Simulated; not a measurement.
Reaction (formal exchange of groups at a C–O bond): `COC(C)(C)OC` + `C#N` → `COC(C)(C)C#N` + CH₃OH

Calculated with an electronic-structure code (gas phase, PBE0-D4/def2-TZVP geometries, no zero-point term in ΔE). CCSD(T)/CBS adds triple-zeta CCSD(T) − MP2 to the extrapolated MP2 energy (def2 sets, frozen cores). This one scheme is used for every species. DFT in def2-TZVPP. Each species was taken in one conformer, which may not be the lowest.

CCSD(T)/CBS gives -15.3 kJ/mol.

Task: Another level gave -16.9 kJ/mol. Which?
A. r2SCAN0-D4/def2-TZVPP
B. PBE-D4/def2-TZVPP
C. LDA (SPW92)/def2-TZVPP
D. revPBE/def2-TZVPP

Result: A. r2SCAN0-D4 -16.9, revPBE -30.9, PBE-D4 -21.6, LDA (SPW92) -12.3 kJ/mol.

Largest T1 diagnostic among the species: 0.014.

Leaving LDA and LC-ωPBE aside and taking each functional with its dispersion term where it has one, the values, not all of them listed here, spread over 9.5 kJ/mol, from HSE06-D4 to ωB97M-V. LDA lies +12.8 kJ/mol from PBE without D4. From BLYP to BHLYP (50 % exact exchange), in def2-TZVPP and without D4, ΔE moves by +3.8 kJ/mol. The D4 term adds +5.2 kJ/mol with B3LYP and +2.9 kJ/mol with PBE0; it sums over pairs of atoms, weighted by their polarisabilities, and B3LYP, whose exchange is more repulsive, gets the larger term.

B3LYP here is the variant with VWN-RPA as its local correlation; programs differ in this.

CCSD(T)/CBS has its own doubt, a few kJ/mol and more with outer-core shells, so smaller differences from it don't rank the levels.

Wall-clock times of runs on species here (3 to 19 atoms): PBE0-D4/def2-TZVPP single point (4 runs), 0.3 to 5.5 s each on 2 threads, plus one NVIDIA H100 GPU for 2 of the runs; PBE0-D4/def2-TZVP vibrational analysis (3 runs), 3.6 s to 2.8 min each on 2 threads, plus one NVIDIA H100 GPU for one of the runs. The processor was AMD EPYC 7R13 (where recorded). Some hosts and some GPUs were shared with other jobs. The program was a development build.
